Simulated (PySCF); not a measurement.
**Pu⁸⁰⁺: ionisation energy**

Pu⁸⁰⁺ [Ne] 3s2 3p2 [3p1/2^2, M_J = 0] → Pu⁸¹⁺ [Ne] 3s2 3p1 [3p1/2^1, M_J = 1/2], as a difference of total energies. Calculation: PySCF 2.14, in an even-tempered Gaussian basis (17 s from 33 bohr⁻², ratio 2.4; 15 p from 43 bohr⁻², ratio 2.4; 4 d from 140 bohr⁻², ratio 2.6; 4 f from 210 bohr⁻², ratio 2.6); the two-component X2C-1e Hamiltonian. Correlated levels: 1s2 frozen; the 50 highest virtual spinors dropped. "Screened" scales the spin-orbit matrix elements by Boettger's factors to mimic the two-electron term; Breit and QED terms are absent.

```csv
method,ionisation energy (eV)
GHF (spin-free),11238.2
GMP2 (spin-free),11239.3
GHF (screened spin-orbit),12080.9
GMP2 (screened spin-orbit),12082.8
```

Breit and QED terms and the two-electron picture change are absent.

The spin-free rows relax to the high-spin LS determinant and lack the spin-orbit shift.

The labels give the starting determinants; with spin-orbit coupling the two ends relaxed to ⟨J²⟩ = 0.00, ⟨L²⟩ = 1.39, ⟨S²⟩ = 1.39 and ⟨J²⟩ = 0.75, ⟨L²⟩ = 2.08, ⟨S²⟩ = 0.83.

For comparison: 12060 ± 150 eV (theoretical estimate listed by NIST; NIST Atomic Spectra Database, ionization energies).
